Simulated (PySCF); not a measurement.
Compound: Cu(IH)Ph, C9H9CuN2 (singlet state).
SMILES: `c1cc[c]([Cu]<-[c-]2[nH]cc[nH+]2)cc1`

Computed with PySCF 2.14.0, density-fitted response routines, TDDFT CAM-B3LYP/def2-SVPD, vertical, gas phase, core orbitals frozen in the response. Isolated species at its PBE0-D3(BJ)/def2-SVP geometry, gas phase.

Computed singlets:

```csv
state,E (eV),f
S1,4.14,0.020
S2,4.69,0.0001
S3,4.72,0.057
S4,4.93,0.0004
S5,5.04,0.0005
S6,5.07,0.010
S7,5.18,0.103
S8,5.25,0.0009
S9,5.39,0.486
S10,5.41,0.0027
S11,5.42,0.0089
S12,5.50,0.0000
S13,5.63,0.0094
S14,5.66,0.0003
S15,5.71,0.0007
```

Task: How much of the mean static polarisability do these states give, one by one?

Result: Each state adds f / ΔE² (ΔE in hartree, 27.2114 eV).

| state | f/ΔE² (au) | running sum (au) | running share of α (%) |
| --- | --- | --- | --- |
| S1 | 0.87 | 0.87 | 0.6 |
| S2 | 0.00 | 0.87 | 0.6 |
| S3 | 1.90 | 2.77 | 1.9 |
| S4 | 0.01 | 2.78 | 1.9 |
| S5 | 0.02 | 2.80 | 1.9 |
| S6 | 0.29 | 3.09 | 2.1 |
| S7 | 2.85 | 5.94 | 4.1 |
| S8 | 0.02 | 5.96 | 4.1 |
| S9 | 12.38 | 18.35 | 12.7 |
| S10 | 0.07 | 18.41 | 12.7 |
| S11 | 0.23 | 18.64 | 12.9 |
| S12 | 0.00 | 18.64 | 12.9 |
| S13 | 0.22 | 18.86 | 13.0 |
| S14 | 0.01 | 18.87 | 13.0 |
| S15 | 0.02 | 18.88 | 13.1 |

The full response gives 144.67 au (21.44 Å³), so 125.8 au comes from the higher roots of the same equations.

Task: By how much does the contribution of these states grow at 632.8 nm?

Result: With ω = 0.0720 hartree each state's term in the mean polarisability goes from f / ΔE² to f / (ΔE² − ω²); the sum over all 15 states goes from 18.88 to 22.03 au, a rise of 3.14 au.

The largest single term belongs to S9, which also has the largest f.

Run time: the TDDFT CAM-B3LYP/def2-SVPD run behind this (21 atoms in its input) took 8.5 min on one thread of Intel Xeon at 2.5 GHz, with a peak memory of 2 GiB. The host was shared with other jobs, which can slow a run.
